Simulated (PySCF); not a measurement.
Species: CH8B3N.
Numbering: `[BH2:1][N:2]([BH2:3])[BH:4][CH3:5]` (hydrogens: H6, H7 on B1; H8, H9 on B3; H10 on B4; H11, H12, H13 on C5)

Torsions of this conformer, `[BH2:1][N:2]([BH2:3])[BH:4][CH3:5]`: B1–N2–B4–C5 29°.

The closed-shell ground state was solved at several levels (PySCF, density fitting, gas phase, non-relativistic). Geometry: GFN2-xTB; no solvent, vibrations or thermal averaging.

| level | basis functions | total energy (Eh) | HOMO (eV) | LUMO (eV) | gap (eV) | dipole (D) |
| --- | --- | --- | --- | --- | --- | --- |
| B3LYP/pcJ-1 | 215 | -172.3127 | -8.65 | -1.66 | 6.99 | 0.76 |
| PBE0/pcSseg-1 | 125 | -172.0248 | -8.84 | -1.44 | 7.40 | 0.78 |

Problem. Estimate the row for CAM-B3LYP/def2-SVPD, a basis of 164 functions; the other rows only guide the guess.

Solution. Total energy -172.0535 Eh, HOMO -10.27 eV, LUMO -0.37 eV, gap 9.90 eV, dipole 0.76 D.

Problem. Over all these levels, which gives the widest orbital gap and which the narrowest?

Solution. CAM-B3LYP/def2-SVPD (range-separated hybrid) has the widest, 9.90 eV, and B3LYP/pcJ-1 (global hybrid, 20 % exact exchange) the narrowest, 6.99 eV. Functional and basis both differ between the two, so the spread mixes both effects.

Problem. How far do the dipole and the HOMO energy spread over the levels?

Solution. The dipole runs from 0.76 to 0.78 D (mean 0.77 D) and the HOMO from -10.27 to -8.65 eV.

Wall times with 13 atoms in the input: PBE0/pcSseg-1 NMR shielding, 18 s; TDDFT CAM-B3LYP/def2-SVPD, 33 s; B3LYP/pcJ-1 indirect spin-spin coupling, 52 s. They ran on one thread of Arm Neoverse N1. Each time covers all that its run computed. The hosts were shared, so the times are rough.
